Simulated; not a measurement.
F2+, 7 electrons, occupied as [He] 2p3 3p2 (not the ground configuration). All-electron calculation, Dirac Kohn-Sham, PBE, spin-unpolarised, spherical densities, finite nucleus; open shells fill j = l - 1/2 first; Fermi nuclear charge, rms radius 2.8976 fm. Program: a radial shooting solver on a logarithmic mesh with Libxc functionals.

Unscreened Slater integrals over Kohn-Sham orbitals (hartree). Large and small components are both included. Empty in this configuration: 3p3/2.

| integral | value |
|---|---|
| F0(3p1/2,3p1/2) | 0.34112 |
| F0(3p1/2,2p3/2) | 0.45605 |
| G2(3p1/2,2p3/2) | 0.040073 |
| F0(3p1/2,2p1/2) | 0.45613 |
| G0(3p1/2,2p1/2) | 0.038730 |
| F0(3p1/2,1s1/2) | 0.51152 |
| G1(3p1/2,1s1/2) | 0.031271 |
| F0(3p1/2,3p3/2) | 0.34099 |
| G2(3p1/2,3p3/2) | 0.17533 |
| F0(2p3/2,2p3/2) | 1.1437 |
| F2(2p3/2,2p3/2) | 0.53548 |
| F0(2p3/2,2p1/2) | 1.1445 |
| G2(2p3/2,2p1/2) | 0.53552 |
| F0(2p3/2,1s1/2) | 1.5876 |
| G1(2p3/2,1s1/2) | 0.21835 |
| F0(2p3/2,3p3/2) | 0.45575 |
| F2(2p3/2,3p3/2) | 0.095579 |
| G0(2p3/2,3p3/2) | 0.038683 |
| G2(2p3/2,3p3/2) | 0.040085 |
| F0(2p1/2,2p1/2) | 1.1453 |
| F0(2p1/2,1s1/2) | 1.5901 |
| G1(2p1/2,1s1/2) | 0.21888 |
| F0(2p1/2,3p3/2) | 0.45583 |
| G2(2p1/2,3p3/2) | 0.040071 |
| F0(1s1/2,1s1/2) | 5.3583 |
| F0(1s1/2,3p3/2) | 0.51104 |
| G1(1s1/2,3p3/2) | 0.031230 |
| F0(3p3/2,3p3/2) | 0.34087 |
| F2(3p3/2,3p3/2) | 0.17528 |

Run time: the run behind this needed 0.04 s on one thread (processor not recorded).
